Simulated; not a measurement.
H I, 1 electrons, occupied as 1s1. Calculated with a radial shooting solver on a logarithmic mesh with Libxc functionals: non-relativistic Kohn-Sham, exchange-only r2SCAN, spin-polarised, spherical densities, point nucleus; open shells are filled with parallel spins first; meta-GGA in the generalised Kohn-Sham scheme.

Radial electron density D(r) = 4 pi r^2 rho(r):

r (bohr),D(r) (e/bohr)
0.06822,0.01664
0.07332,0.01902
0.07942,0.02204
0.08535,0.02516
0.09246,0.02910
0.09936,0.03314
0.1076,0.03825
0.1157,0.04346
0.1253,0.05002
0.1347,0.05668
0.1459,0.06502
0.1568,0.07345
0.1698,0.08393
0.1825,0.09447
0.1977,0.1075
0.2125,0.1205
0.2302,0.1364
0.2473,0.1521
0.2658,0.1691
0.2879,0.1897
0.3094,0.2096
0.3352,0.2334
0.3602,0.2561
0.3902,0.2826
0.4194,0.3075
0.4543,0.3360
0.4882,0.3620
0.5289,0.3908
0.5684,0.4163
0.6157,0.4434
0.6617,0.4662
0.7168,0.4888
0.7703,0.5061
0.8345,0.5212
0.8968,0.5302
0.9714,0.5347
1.044,0.5331
1.131,0.5247
1.215,0.5111
1.306,0.4918
1.415,0.4640
1.52,0.4338
1.647,0.3955
1.77,0.3577
1.918,0.3135
2.061,0.2729
2.232,0.2285
2.399,0.1904
2.599,0.1512
2.793,0.1197
3.025,0.08952
3.251,0.06685
3.522,0.04662
3.785,0.03256
4.1,0.02097
4.406,0.01356
4.773,0.007978
5.13,0.004732
5.557,0.002511
5.972,0.001350

D(r) has 1 maximum, at r = 0.987 bohr.

Run time: the calculation behind this needed 0.03 s (wall time) on one thread (processor not recorded).
